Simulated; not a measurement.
Basis-set extrapolation for C3H7AlS, SMILES `C=[C]([AlH2])SC` (PBE0-D4/def2-TZVP geometry, frozen core). Multiplicity 1, RHF reference.

```
                      def2-TZVPP   def2-QZVPP
                 HF  -757.150757  -757.174622
    MP2 correlation    -0.757423    -0.810728
CCSD(T) correlation    -0.849332      not run
```

Energies in hartree. Use E(X) = E(∞) + A·exp(−7.88·√X) for Hartree–Fock and E(X) = E(∞) + B·X^(−2.97) for correlation, with X = 3 and 4, and add CCSD(T) minus MP2 of the smaller set to the MP2 limit.

Q: What is the CCSD(T) energy at the basis-set limit?

A: HF limit: -757.174622 + (-0.023865) × 0.13774 = -757.17791. MP2 limit: -0.810728 + (-0.053305) × 0.74074 = -0.85021. Higher-order term: -0.849332 − (-0.757423) = -0.09191. Total: -758.12003 hartree, 3.26 eV below CCSD(T)/def2-TZVPP.

Wall-clock times of runs on this molecule (12 atoms): PBE0-D4/def2-TZVPP single point, 3.9 s; PBE0-D4/def2-TZVP vibrational analysis, 3.4 min. They ran on 4 threads of Arm Neoverse V1 (where recorded). Some hosts were shared, and the program was a development build.
